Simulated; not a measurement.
Program: an electronic-structure code.

Input file:

```yaml
crystal:
  periodic: [false, false, false]
  atoms:
    - { symbol: Ge, position_ang: [0.278872, 0.159899, 0.031668] }
    - { symbol: H, position_ang: [0.843479, 0.485445, 1.426024] }
    - { symbol: F, position_ang: [1.604997, -0.400668, -0.958455] }
    - { symbol: H, position_ang: [-0.511547, 1.196338, -0.786758] }
    - { symbol: F, position_ang: [-0.735675, -1.288621, 0.188771] }
    - { symbol: Cl, position_ang: [-2.642741, 0.387745, 1.868273] }
    - { symbol: H, position_ang: [-2.146186, -0.646238, 1.232477] }
basis:
  gaussian: { orbitals: def2-SVP }
hamiltonian:
  xc: pbe
neb:
  order_check: false
  images: 1
  f_tol: 0.05
  max_iterations: 8
  climbing: false
  final_atoms:
    - { symbol: Ge, position_ang: [-0.67500887, -0.41242993, -0.40658005] }
    - { symbol: H, position_ang: [0.51118843, 1.30488807, 2.31762595] }
    - { symbol: F, position_ang: [0.84932248, -1.03857287, 0.14942745] }
    - { symbol: H, position_ang: [-0.57619129, 1.09657991, -0.67762798] }
    - { symbol: F, position_ang: [-1.0051264, -1.27032467, -1.8833991] }
    - { symbol: Cl, position_ang: [-2.18884545, -0.9433297, 1.01673004] }
    - { symbol: H, position_ang: [-0.22413989, 1.15708919, 2.48582369] }
  initial_path: idpp
  relax_end_points: true
```

Launched with:

```bash
$ dft run input.yaml --threads 2 --pin off --max-ram 3072MiB --backend cpu --events-out ev --progress --plain --runs-dir out
```

Q: Does this input run?

A: The input was rejected before any iteration.

```
Error: invalid value for `basis.gaussian`: such a run doesn't read neb.relax_end_points; remove what it names
```

Run time: the PBE/def2-SVP path search behind this (7 atoms in its input) lasted 0.03 s of wall time on 2 threads of Intel Xeon Platinum 8488C (Sapphire Rapids). The host was shared with other jobs. The program was a development build.
